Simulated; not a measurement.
Problem. Md2+, 99 electrons, occupied as [Rn] 5f13 (the NIST ground configuration). All-electron calculation, Dirac Kohn-Sham, PBE, spin-unpolarised, spherical densities, point nucleus; open shells are shared between the two j in proportion to 2j + 1. Program: a radial shooting solver on a logarithmic mesh with Libxc functionals. Some entries of the table are withheld. Estimate them.

orbital     occ.  eigenvalue (eV)  <r> (bohr)  <1/r> (bohr^-1)
1s1/2          2        -146256.9     0.01177            148.2
2s1/2          2        -28344.18     0.04853            38.27
2p1/2          2        -27390.52     0.03875            38.06
2p3/2          4        -21220.32     0.05031            25.41
3s1/2          2        -7367.763      0.1271            13.71
3p1/2          2              (1)      0.1188            13.57
3p3/2          4              (2)      0.1395            10.21
3d3/2          4        -4836.182      0.1196            10.11
3d5/2          6        -4559.238      0.1255            9.508
4s1/2          2        -1983.393      0.2741            5.869
4p1/2          2        -1785.546      0.2712            5.742
4p3/2          4        -1388.369      0.3103            4.593
4d3/2          4              (3)      0.3037            4.421
4d5/2          6              (4)      0.3148            4.209
4f5/2          6              (5)      0.2971            3.973
4f7/2          8              (6)      0.3024            3.894
5s1/2          2        -467.4783      0.5560            2.665
5p1/2          2        -385.7574      0.5725              (7)
5p3/2          4        -282.0896      0.6547              (8)
5d3/2          4        -164.7368         (9)            1.885
5d5/2          6        -149.5109        (10)            1.798
6s1/2          2         -76.5895       1.230            1.100
6p1/2          2         -52.4064       1.372           0.9723
6p3/2          4         -36.7409       1.655           0.7783
5f5/2    5.57143         -21.2973       1.060            1.269
5f7/2    7.42857         -19.1477       1.102            1.225

Solution. 
(1) 3p1/2 eigenvalue (eV): -6938.375
(2) 3p3/2 eigenvalue (eV): -5481.851
(3) 4d3/2 eigenvalue (eV): -1084.780
(4) 4d5/2 eigenvalue (eV): -1014.861
(5) 4f5/2 eigenvalue (eV): -614.7917
(6) 4f7/2 eigenvalue (eV): -595.2541
(7) 5p1/2 <1/r> (bohr^-1): 2.547
(8) 5p3/2 <1/r> (bohr^-1): 2.104
(9) 5d3/2 <r> (bohr): 0.7143
(10) 5d5/2 <r> (bohr): 0.7424

The calculation behind this took 0.22 s (wall time) on one thread (processor not recorded).
